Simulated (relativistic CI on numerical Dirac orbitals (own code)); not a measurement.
Inner-shell lines of Cm LXXVI

These numbers are calculated, not measured: Dirac-Coulomb-Breit CI, KLI orbitals optimised for each configuration, QED by a radiative potential, unscaled Slater integrals (own radial code, finite nucleus).

Configuration list (outside the closed core 2s2 2p6 3s2 3p6): 1s2 3d3, 1s 3d3 4p. Levels of other configurations are missing.

The table holds the strongest lines. The upper levels have an inner-shell vacancy. Auger decay, open to those above the ionisation limit, is not computed, and radiative decays to configurations outside the model are missing too. Absolute energies can be off by a few tenths of a per cent, so close lines can change order. LS names give the leading component, which can be well under half, for lower levels too. Brackets number the levels in order of energy.

```tsv
E (eV)	Upper	Lower	A (s⁻¹)	gA (s⁻¹)
128517.3	1s 3d3 4p 2H°_11/2 [27]	1s2 3d3 2H_9/2 [4]	2.22e+15	2.67e+16
128530.8	1s 3d3 4p 2I°_13/2 [60]	1s2 3d3 2H_11/2 [11]	2.21e+15	3.10e+16
128532.7	1s 3d3 4p 4G°_11/2 [56]	1s2 3d3 4F_9/2 [9]	2.15e+15	2.59e+16
128533.5	1s 3d3 4p 2G°_9/2 [74]	1s2 3d3 2F_7/2 [14]	2.15e+15	2.15e+16
128533.6	1s 3d3 4p 4G°_9/2 [54]	1s2 3d3 4F_7/2 [8]	2.02e+15	2.02e+16
128538.0	1s 3d3 4p 4G°_11/2 [66]	1s2 3d3 2H_11/2 [11]	1.91e+15	2.29e+16
128546.6	1s 3d3 4p 2G°_9/2 [73]	1s2 3d3 2H_11/2 [11]	2.09e+15	2.09e+16
128548.0	1s 3d3 4p 4G°_11/2 [124]	1s2 3d3 2G_9/2 [17]	2.23e+15	2.68e+16
129005.5	1s 3d3 4p 2F°_5/2 [52]	1s2 3d3 2D_3/2 [1]	4.39e+15	2.64e+16
129014.3	1s 3d3 4p 2D°_5/2 [131]	1s2 3d3 2D_5/2 [7]	4.59e+15	2.75e+16
129016.5	1s 3d3 4p 2G°_7/2 [115]	1s2 3d3 2H_9/2 [4]	3.30e+15	2.64e+16
129016.7	1s 3d3 4p 2G°_7/2 [119]	1s2 3d3 2G_7/2 [5]	3.74e+15	3.00e+16
129016.8	1s 3d3 4p 2F°_7/2 [133]	1s2 3d3 2D_5/2 [7]	4.69e+15	3.75e+16
129017.4	1s 3d3 4p 2H°_9/2 [116]	1s2 3d3 2H_9/2 [4]	3.08e+15	3.08e+16
129017.7	1s 3d3 4p 2H°_9/2 [120]	1s2 3d3 2G_7/2 [5]	4.19e+15	4.19e+16
129018.7	1s 3d3 4p 2I°_11/2 [117]	1s2 3d3 2H_9/2 [4]	4.30e+15	5.16e+16
129024.6	1s 3d3 4p 4G°_9/2 [151]	1s2 3d3 4F_7/2 [8]	2.90e+15	2.90e+16
129025.4	1s 3d3 4p 4D°_7/2 [178]	1s2 3d3 4P_5/2 [13]	4.64e+15	3.72e+16
129025.6	1s 3d3 4p 4F°_7/2 [152]	1s2 3d3 4F_7/2 [8]	3.92e+15	3.14e+16
129025.9	1s 3d3 4p 4G°_11/2 [158]	1s2 3d3 4F_9/2 [9]	4.14e+15	4.97e+16
129026.1	1s 3d3 4p 2H°_11/2 [176]	1s2 3d3 2H_11/2 [11]	3.35e+15	4.02e+16
129026.5	1s 3d3 4p 2D°_5/2 [180]	1s2 3d3 4P_5/2 [13]	3.72e+15	2.23e+16
129026.7	1s 3d3 4p 2F°_5/2 [174]	1s2 3d3 4P_3/2 [10]	3.48e+15	2.09e+16
129027.3	1s 3d3 4p 2G°_9/2 [160]	1s2 3d3 4F_9/2 [9]	3.27e+15	3.27e+16
129028.5	1s 3d3 4p 2G°_7/2 [163]	1s2 3d3 4F_9/2 [9]	2.93e+15	2.35e+16
129028.9	1s 3d3 4p 2G°_9/2 [198]	1s2 3d3 2F_7/2 [14]	4.44e+15	4.44e+16
129030.1	1s 3d3 4p 2I°_13/2 [183]	1s2 3d3 2H_11/2 [11]	4.35e+15	6.09e+16
129030.4	1s 3d3 4p 2F°_5/2 [200]	1s2 3d3 2F_5/2 [15]	3.68e+15	2.21e+16
129031.6	1s 3d3 4p 2F°_5/2 [209]	1s2 3d3 2D_3/2 [16]	4.41e+15	2.64e+16
129036.5	1s 3d3 4p 4G°_11/2 [214]	1s2 3d3 2G_9/2 [17]	4.70e+15	5.64e+16
129037.2	1s 3d3 4p 2D°_5/2 [222]	1s2 3d3 2P_3/2 [18]	4.47e+15	2.68e+16
129037.5	1s 3d3 4p 2F°_7/2 [229]	1s2 3d3 2D_5/2 [19]	5.00e+15	4.00e+16
129037.6	1s 3d3 4p 2G°_9/2 [215]	1s2 3d3 2G_9/2 [17]	5.03e+15	5.03e+16
129040.3	1s 3d3 4p 2D°_5/2 [230]	1s2 3d3 2D_5/2 [19]	4.07e+15	2.44e+16
129041.4	1s 3d3 4p 2F°_7/2 [217]	1s2 3d3 2G_9/2 [17]	3.02e+15	2.42e+16
```

Run time: the calculation behind this took 0.61 s on one thread (processor not recorded).
